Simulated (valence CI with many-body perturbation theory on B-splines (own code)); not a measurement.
# Forbidden lines of Cf49+

Method: configuration interaction combined with many-body perturbation theory (CI+MBPT): three valence electrons over a frozen Dirac-Fock core [Kr] 4d10, a basis of 7 s, 7 p, 7 d, 7 f, 4 g, 2 h functions for each j, with the one-electron correlation potential Σ1, the two-electron term Σ2, the three-electron term Σ3, Breit, model QED; selected CI, second order for the rest, scaled by the run's own slope (own B-spline code, finite nucleus).

The last digits are not significant, and no measured levels were compared; by estimate large intervals hold to a few tenths of a per cent, small ones and those within an open d or f shell to about a per cent. The list stops below the first excitations out of the core.

Lines 51 to 100 of 120 in falling wavelength, among levels below 269.376 eV, chosen from the decays that carry over 1 % of a level's rate. Wavelengths and rates use the calculated energies. Weak lines are less certain than strong ones. Lines between different terms over intervals too small for the method are left out, as are lines whose strength nearly cancels. Where a level lies close to another of its J and parity, the split of strength between their lines is uncertain. The highest levels of a list are the least certain. Branching is blank where the lifetime is uncertain.

Levels are named by their leading jj configuration (3d3/2^4 stands for four electrons in 3d with j = 3/2), which in mixed levels can hold well under half, so a name can repeat and another be missing. Letters in brackets count levels of one name in rising energy.

```
λ vac (Å)                       Upper                       Lower  Type   A (s⁻¹)  Branch %
    628.6   (4f5/2^2 4f7/2) J=5/2 [b]             (4f5/2^3) J=5/2    M1  3.95e+04      56.5
    626.0   (4f5/2^2 4f7/2) J=3/2 [b]             (4f5/2^3) J=5/2    M1  2.28e+04      89.6
    624.3       (4f5/2 4f7/2^2) J=1/2   (4f5/2^2 4f7/2) J=3/2 [b]    M1  6.73e+04      80.4
    619.8       (4f5/2 4f7/2^2) J=1/2       (4f5/2^2 4f7/2) J=1/2    M1  8.78e+03      10.5
    618.1   (4f5/2 4f7/2^2) J=7/2 [a]   (4f5/2^2 4f7/2) J=5/2 [a]    M1  6.71e+04      69.7
    608.1   (4f5/2 4f7/2^2) J=5/2 [a]   (4f5/2^2 4f7/2) J=7/2 [b]    M1  1.19e+04      13.5
    604.8  (4f5/2 4f7/2^2) J=13/2 [b]  (4f5/2^2 4f7/2) J=11/2 [b]    M1  1.99e+04      39.7
    599.9      (4f5/2 4f7/2^2) J=15/2      (4f5/2^2 4f7/2) J=13/2    M1  4.43e+04      55.7
    596.1   (4f5/2 4f7/2^2) J=9/2 [b]   (4f5/2^2 4f7/2) J=7/2 [b]    M1  8.68e+04      70.7
    590.3  (4f5/2 4f7/2^2) J=11/2 [a]      (4f5/2^2 4f7/2) J=13/2    M1  6.80e+03       7.9
    581.4   (4f5/2 4f7/2^2) J=7/2 [b]   (4f5/2^2 4f7/2) J=7/2 [a]    M1  1.25e+04      20.3
    574.5             (4f7/2^3) J=9/2   (4f5/2 4f7/2^2) J=7/2 [b]    M1  2.86e+04          
    571.5   (4f5/2 4f7/2^2) J=3/2 [a]   (4f5/2^2 4f7/2) J=3/2 [a]    M1  1.10e+05      80.5
    570.0   (4f5/2 4f7/2^2) J=7/2 [b]   (4f5/2^2 4f7/2) J=5/2 [a]    M1  2.36e+04      38.4
    563.8   (4f5/2 4f7/2^2) J=3/2 [a]   (4f5/2^2 4f7/2) J=5/2 [a]    M1  1.67e+04      12.2
    559.3   (4f5/2 4f7/2^2) J=3/2 [b]   (4f5/2^2 4f7/2) J=3/2 [b]    M1  3.73e+04          
    557.3   (4f5/2 4f7/2^2) J=3/2 [b]   (4f5/2^2 4f7/2) J=5/2 [b]    M1  2.05e+04          
    555.8   (4f5/2 4f7/2^2) J=3/2 [b]       (4f5/2^2 4f7/2) J=1/2    M1  7.37e+04          
    553.1   (4f5/2 4f7/2^2) J=9/2 [a]   (4f5/2^2 4f7/2) J=9/2 [a]    M1  9.79e+04      65.1
    548.5  (4f5/2 4f7/2^2) J=13/2 [a]  (4f5/2^2 4f7/2) J=11/2 [a]    M1  1.61e+05      91.5
    548.1             (4f7/2^3) J=9/2  (4f5/2 4f7/2^2) J=11/2 [a]    M1  2.22e+04          
    537.7   (4f5/2 4f7/2^2) J=7/2 [a]   (4f5/2^2 4f7/2) J=9/2 [a]    M1  1.59e+03       1.6
    532.7             (4f7/2^3) J=9/2   (4f5/2 4f7/2^2) J=7/2 [a]    M1  4.43e+04          
    531.1   (4f5/2^2 4f7/2) J=9/2 [a]             (4f5/2^3) J=9/2    M1  6.84e+04      99.5
    523.0   (4f5/2 4f7/2^2) J=5/2 [b]   (4f5/2^2 4f7/2) J=3/2 [b]    M1  3.70e+04      18.3
    522.9  (4f5/2 4f7/2^2) J=11/2 [a]   (4f5/2^2 4f7/2) J=9/2 [a]    M1  5.47e+04      63.9
    521.2   (4f5/2 4f7/2^2) J=5/2 [b]   (4f5/2^2 4f7/2) J=5/2 [b]    M1  7.83e+04      38.7
    521.2  (4f5/2 4f7/2^2) J=13/2 [b]      (4f5/2^2 4f7/2) J=15/2    M1  7.57e+03      15.1
    518.4             (4f7/2^3) J=9/2   (4f5/2 4f7/2^2) J=9/2 [a]    M1  7.37e+04          
    517.5   (4f5/2 4f7/2^2) J=5/2 [a]   (4f5/2^2 4f7/2) J=7/2 [a]    M1  2.71e+04      30.6
    514.7   (4f5/2 4f7/2^2) J=5/2 [a]   (4f5/2^2 4f7/2) J=3/2 [a]    M1  2.90e+04      32.7
    509.6            (4f7/2^3) J=15/2  (4f5/2 4f7/2^2) J=13/2 [a]    M1  1.30e+05          
    508.8   (4f5/2 4f7/2^2) J=9/2 [b]   (4f5/2^2 4f7/2) J=7/2 [a]    M1  7.84e+03       6.4
    508.5   (4f5/2 4f7/2^2) J=5/2 [a]   (4f5/2^2 4f7/2) J=5/2 [a]    M1  1.08e+04      12.2
    500.9   (4f5/2 4f7/2^2) J=7/2 [b]   (4f5/2^2 4f7/2) J=9/2 [a]    M1  7.02e+02       1.1
    500.9      (4f5/2 4f7/2^2) J=17/2      (4f5/2^2 4f7/2) J=15/2    M1  4.43e+04      96.9
    500.0       (4f5/2^2 4f7/2) J=1/2             (4f5/2^3) J=3/2    M1  5.22e+04      98.4
    498.8   (4f5/2^2 4f7/2) J=5/2 [b]             (4f5/2^3) J=3/2    M1  2.98e+04      42.6
    497.2   (4f5/2^2 4f7/2) J=3/2 [b]             (4f5/2^3) J=3/2    M1  1.13e+03       4.4
    482.6   (4f5/2 4f7/2^2) J=9/2 [c]   (4f5/2^2 4f7/2) J=9/2 [b]    M1  1.90e+04          
    473.6       (4f5/2 4f7/2^2) J=1/2   (4f5/2^2 4f7/2) J=3/2 [a]    M1  6.93e+03       8.3
    471.0   (4f5/2 4f7/2^2) J=5/2 [b]   (4f5/2^2 4f7/2) J=7/2 [b]    M1  3.56e+04      17.6
    465.1   (4f5/2 4f7/2^2) J=9/2 [a]  (4f5/2^2 4f7/2) J=11/2 [a]    M1  1.71e+04      11.4
    463.1   (4f5/2^2 4f7/2) J=7/2 [a]             (4f5/2^3) J=9/2    M1  1.62e+04      93.1
    462.9  (4f5/2 4f7/2^2) J=11/2 [b]      (4f5/2^2 4f7/2) J=13/2    M1  7.15e+03       9.9
    461.1   (4f5/2 4f7/2^2) J=7/2 [c]   (4f5/2^2 4f7/2) J=5/2 [b]    M1  6.30e+04      69.9
    449.1  (4f5/2 4f7/2^2) J=13/2 [b]      (4f5/2^2 4f7/2) J=13/2    M1  2.04e+04      40.7
    443.5  (4f5/2 4f7/2^2) J=11/2 [a]  (4f5/2^2 4f7/2) J=11/2 [a]    M1  1.98e+04      23.2
    438.3   (4f5/2 4f7/2^2) J=7/2 [d]   (4f5/2^2 4f7/2) J=9/2 [b]    M1  4.64e+04      66.2
    437.7   (4f5/2 4f7/2^2) J=9/2 [c]  (4f5/2^2 4f7/2) J=11/2 [b]    M1  2.74e+04
```

Run time: the calculation behind this took 45 s (wall time) on one thread of Intel Xeon at 2.3 GHz. The host was shared with other jobs, which can slow a run.
